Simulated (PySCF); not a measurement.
An unknown is described by computed data only.

Formula: C10H10Cl4N2Si.

| Item | Value |
| --- | --- |
| NMR, other nuclei | isotropic shieldings of nuclei other than C and H, by class: -47 (2 N), 479 (1 Si), 648 (2 Cl), 683 (2 Cl) ppm [GIAO PBE0/pcSseg-1] |
| 13C NMR | chemical shifts (computed TMS as zero) by class: 157.3 (4 C), 146.1 (2 C), 126.8 (4 C) ppm [GIAO PBE0/pcSseg-1] |
| Rotational structure | rotational constants A, B, C: 0.365, 0.313, 0.234 GHz [PBE0-D3(BJ)/def2-SVP] |
| Polarisability | 203.1 au [wB97X-D/def2-SVPD] |
| Dipole | 11.60 D [wB97X-D/def2-SVPD] |
| UV, first state | lowest singlet excitation: 5.17 eV (240 nm, f = 0.050) [TDDFT wB97X-D/def2-SVPD] |
| Triplet | lowest triplet excitation (Tamm–Dancoff): 4.21 eV [TDA wB97X-D/def2-SVPD] |
| 1H NMR | chemical shifts (computed TMS as zero) by class: 9.51 (4 H), 7.82 (2 H), 7.26 (4 H) ppm [GIAO PBE0/pcSseg-1] |

The electronic properties come from PySCF, for the isolated species, density fitting. Levels stand in brackets. The structure is a single PBE0-D3(BJ)/def2-SVP conformer in the gas phase; no vibrational or solvent corrections. NMR classes are plain means over equivalent atoms (diastereotopic ones count apart unless rotation or inversion swaps them), as if these changed places fast.

Problem. Propose a structure and show how it fits.

Solution. 10 carbons fall into 3 classes; from least to most shielded: carbon bonded to C, N and H (157.3 ppm, 4 C, up to 6.1 ppm apart in this geometry), carbon bonded to 2 C and H (146.1 ppm, 2 C), carbon bonded to 2 C and H (126.8 ppm, 4 C, up to 2.0 ppm apart in this geometry). Hydrogen classes from least to most shielded: 4 H on 4 like atoms (carbon bonded to C, N and H) (9.51 ppm, a mean of values up to 1.8 ppm apart in this geometry), 2 H on 2 like atoms (carbon bonded to 2 C and H) (7.82 ppm), 4 H on 4 like atoms (carbon bonded to 2 C and H) (7.26 ppm, a mean of values up to 0.5 ppm apart in this geometry). The other shieldings belong to: -47 ppm, nitrogen bonded to 2 C and Si; 479 ppm, silicon bonded to 4 Cl and 2 N; 648 ppm, chlorine bonded to Si; 683 ppm, chlorine bonded to Si. The optimised geometry has point group C2 and is an asymmetric top. Structure: `Cl[Si](Cl)(Cl)(Cl)(<-n1ccccc1)<-n1ccccc1` (cis-Si(py)2Cl4). The assignments are read from this structure; whether some other isomer fits the data as well wasn't checked.

Wall times with 27 atoms in the input: PBE0/pcSseg-1 NMR shielding, 3.7 min; TDDFT wB97X-D/def2-SVPD, 7.3 min; PBE0-D3(BJ)/def2-SVP geometry optimisation, 18 min. They ran on 2 threads of Intel Xeon Platinum 8488C. The times give a sense of scale, and aren't a controlled comparison. The hosts were shared with other jobs.
